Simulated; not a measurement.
Reactions of BH3O2 (`OBO`).

Isolated molecules relaxed with PBE0-D4/def2-TZVP; ΔE leaves out vibrations. CCSD(T)/CBS adds triple-zeta CCSD(T) − MP2 to the extrapolated MP2 energy (def2 sets, frozen cores). Small cases extrapolate CCSD(T) itself. DFT in def2-TZVPP. B3LYP here is the variant with VWN-RPA as its local correlation; programs differ in this. Open shells (•) are unrestricted, without spin–orbit coupling. Spin–orbit coupling would lower the free atoms: a little for B, O. Elements past krypton have def2 core potentials. For Ga, Ge, Te outer-core shells are correlated without core-valence functions, so the limit isn't a true one: a few kJ/mol of doubt a bond, and 10 to 20 or more in all where bonds break to atoms. Scalar relativity is left out up to krypton. Each species was taken in one conformer, which may not be the lowest. Close contacts that the SMILES don't draw, and that count in the energies: Ga···O 2.21 Å in `OB[NH][GaH2]`.

| reaction | CCSD(T)/CBS(def2) (kJ/mol) |
| --- | --- |
| `OBO` + `CC(C)[S][Al]([CH3])[CH3]` → `[CH3][Al]([CH3])[S]B(O)O` + `CCC` | ? |
| `OBO` → B• + 3 H• + 2 O• | 2454 |
| `OBO` + `C#CC[TeH]` → `OB[TeH]` + `C#CCO` | 149 |
| `OBO` + `NCS` → `OBNCS` + H₂O | 13 |
| `OBO` + `O[SiH2][SiH3]` → `OBO[SiH2][SiH3]` + H₂O | -7 |
| `OBO` + `C=C[Te][SiH2]C` → `C[SiH2][Te]B(O)O` + `C=C` | ? |
| `OBO` + `[NH2][GaH2]` → `OB[NH][GaH2]` + H₂O | ? |
| `OBO` + `[CH3][GeH]([NH2])[OH]` → `[CH3][GeH]([OH])[BH]O` + `NO` | 415 |
| `OBO` + `C=[C]([AlH2])C(C)=N` → `C=[C]([AlH2])BO` + `CC(=N)O` | 114 |
| `OBO` + `OBF` → `OBOBF` + H₂O | 24 |

**Question.** Fill in the missing values. (Estimate.)

**Answer.** The program gave: `OBO` + `CC(C)[S][Al]([CH3])[CH3]` → `[CH3][Al]([CH3])[S]B(O)O` + `CCC`: -93.8 kJ/mol; `OBO` + `C=C[Te][SiH2]C` → `C[SiH2][Te]B(O)O` + `C=C`: -69.0 kJ/mol; `OBO` + `[NH2][GaH2]` → `OB[NH][GaH2]` + H₂O: +34.7 kJ/mol.

Largest T1 diagnostic: 0.014, for `[NH2][GaH2]`.

Extrapolated directly: `OBO` → B• + 3 H• + 2 O•.

Wall-clock times of runs on species here (3 to 20 atoms): PBE0-D4/def2-TZVPP single point (25 runs), 0.2 to 7.5 s each on 2 to 4 threads, plus one NVIDIA H100 GPU for 4 of the runs; PBE0-D4/def2-TZVP vibrational analysis (18 runs), 0.8 s to 3.7 min each on 2 to 4 threads, plus one NVIDIA H100 GPU for one of the runs. They ran on various AMD EPYC, Arm Neoverse and Intel Xeon processors (where recorded). Some hosts and some GPUs were shared, so the times are rough. The program was a development build.
